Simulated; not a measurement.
Reactions of C₃H₁₀SeSi, SMILES `CC[Se][SiH2]C`.

Computed with an electronic-structure code on PBE0-D4/def2-TZVP structures; ΔE is electronic, products minus reactants. CCSD(T)/CBS adds triple-zeta CCSD(T) − MP2 to the extrapolated MP2 energy (def2 sets, frozen cores). This one scheme is used for every species, atoms too. Functionals use def2-TZVPP. No spin–orbit coupling; open shells (•) take unrestricted orbitals. Spin–orbit coupling would lower the free atoms: a little for C, Si; clearly for Se. def2 core potentials past Kr. For Se, Te outer-core shells are correlated without core-valence functions, so the limit isn't a true one: a few kJ/mol of doubt a bond, and 10 to 20 or more in all where bonds break to atoms. Scalar relativity is left out up to krypton. Each species was taken in one conformer, which may not be the lowest.

```csv
reaction,CCSD(T)/CBS(def2) (eV)
`CC[Se][SiH2]C` + H₂ → `CC[SeH]` + `C[SiH3]`,?
`CC[Se][SiH2]C` + `BN([SiH3])C=C` → `BN([SiH3])[SiH2]C` + `C=C[Se]CC`,0.02
`CC[Se][SiH2]C` + `C=[CH][Al]([F])[F]` → `C[SiH2][Al]([F])[F]` + `C=C[Se]CC`,1.02
`CC[Se][SiH2]C` + `C#N` → `C[SiH2][Se]C#N` + `CC`,-0.16
`CC[Se][SiH2]C` + `OB(O)O` → `C[SiH2]OB(O)O` + `CC[SeH]`,-0.33
`CC[Se][SiH2]C` + `ClB[SeH]` → `C[Se]BCl` + `C[SiH2][Se]C`,?
`CC[Se][SiH2]C` + `C=C` → `C=C[Se][SiH2]C` + `CC`,-0.03
`CC[Se][SiH2]C` → 3 C• + 10 H• + Se• + Si•,55.71
`CC[Se][SiH2]C` + `OB(O)[TeH]` → `C[SiH2][Te]B(O)O` + `CC[SeH]`,-0.08
`CC[Se][SiH2]C` + H₂ → `CC[Se][SiH3]` + CH₄,?
```

(1) Fill in the missing values. (Best estimate.)

Largest T1 diagnostic: 0.014, for `C#N`.

Results:

(1) The program gave: `CC[Se][SiH2]C` + H₂ → `CC[SeH]` + `C[SiH3]`: +0.48 eV; `CC[Se][SiH2]C` + `ClB[SeH]` → `C[Se]BCl` + `C[SiH2][Se]C`: +0.03 eV; `CC[Se][SiH2]C` + H₂ → `CC[Se][SiH3]` + CH₄: -0.22 eV.

Wall times of runs on species here (2 to 15 atoms): PBE0-D4/def2-TZVPP single point (23 runs), 0.05 to 8.5 s each on 2 to 4 threads, plus one NVIDIA H100 GPU for 7 of the runs; PBE0-D4/def2-TZVP vibrational analysis (15 runs), 0.15 s to 3.2 min each on 2 to 4 threads, plus one NVIDIA H100 GPU for 2 of the runs. They ran on various AMD EPYC and Arm Neoverse processors (where recorded). Some hosts and some GPUs were shared, so the times are rough. The program was a development build.
